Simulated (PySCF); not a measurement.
# Static response to an electric field

Compound: SnEt2(OMe)2, C6H16O2Sn.
Geometry (PBE0-D3(BJ)/def2-SVP, Å), atoms numbered from 1 in this order:
```
atom  x, y, z in Å
Sn1    0.082   -0.044    0.030
C2    -0.365    0.144    2.132
C3    -0.237    1.580    2.624
H4     0.296   -0.539    2.689
H5    -1.391   -0.238    2.251
H6    -0.510    1.665    3.689
H7     0.792    1.960    2.523
H8    -0.889    2.263    2.060
C9     2.059    0.122   -0.787
C10    2.015    0.060   -2.308
H11    2.682   -0.678   -0.356
H12    2.470    1.079   -0.430
H13    3.022    0.161   -2.744
H14    1.593   -0.894   -2.662
H15    1.386    0.863   -2.720
O16   -0.927    1.373   -0.933
C17   -2.320    1.438   -0.860
H18   -2.814    0.534   -1.264
H19   -2.670    2.301   -1.452
H20   -2.696    1.582    0.175
O21   -0.786   -1.709   -0.664
C22   -0.320   -2.974   -0.323
H23    0.737   -3.150   -0.616
H24   -0.923   -3.738   -0.846
H25   -0.396   -3.196    0.762
```

Level: PBE0/def2-SVPD (PySCF), static field, nuclei fixed, core orbitals frozen in the response. The polarisability tensor in these axes (au):

```
x   119.91  -3.62  -8.97
y    -3.62 119.97   5.28
z    -8.97   5.28 127.11
```

Problem. Diagonalise the tensor; give its mean and Δα, where Δα² is half the sum of the squared differences of the eigenvalues.

Solution. Principal values 113.84, 117.37 and 135.78 au; mean 122.33 au = 18.13 Å³ = 20.17 × 10⁻⁴⁰ C²·m²/J; Δα = 20.40 au (17 % of the mean).

Problem. What is the dipole moment, and where does it point?

Solution. (1.79, -0.31, 2.30) D, 2.93 D in size, pointing from the negative to the positive side. Measured along this direction, the outermost atoms are H19 at the negative end and H6 and H4 at the positive end.

Problem. Estimate the molar refractivity from the static electronic polarisability.

Solution. Lorentz–Lorenz: R = (4π/3)N_A α = 2.5225 cm³/(mol·Å³) × 18.13 Å³ = 45.7 cm³/mol, in the limit of long wavelengths.

Problem. In TDDFT the mean static polarisability is Σ f/ω² over all singlet excitations (ω in hartree). How much of it do the 10 lowest give? Their energies (eV) and oscillator strengths: 5.69, 0.0403; 5.85, 0.0286; 6.31, 0.0284; 6.35, 0.0161; 6.44, 0.0197; 6.50, 0.0104; 6.59, 0.0372; 6.75, 0.0112; 6.91, 0.0407; 7.01, 0.0011.

Solution. They add up to 4.36 au, 3.6 % of the 122.33 au; the largest single term is 0.92 au, from the state at 5.69 eV. Terms in order: 0.92, 0.62, 0.53, 0.30, 0.35, 0.18, 0.63, 0.18, 0.63, 0.02 au. Higher excitations give the rest. The strengths listed sum to 0.234.

Problem. Give the principal axes and the span of the nuclei along them.

Solution. Largest value along (-0.52, 0.38, 0.77), where the nuclei span 7.34 Å; middle along (0.20, 0.93, -0.32), 5.44 Å; least along (0.83, 0.01, 0.56), 5.12 Å. The response follows the extents in order.

Problem. What depolarisation ratio follows for Rayleigh scattering of linearly polarised light, taking the static tensor?

Solution. ρ = 3Δα²/(45ᾱ² + 4Δα²) = 1248.4/(673415 + 1664.6) = 0.00185.

Isolated species at its PBE0-D3(BJ)/def2-SVP geometry (one conformer only). Atoms past krypton carry effective core potentials; spin–orbit coupling is left out.

The TDDFT PBE0/def2-SVPD run behind this (25 atoms in its input) took 4.1 min on one thread of AMD EPYC, with a peak memory of 1.6 GiB. The host was shared with other jobs.
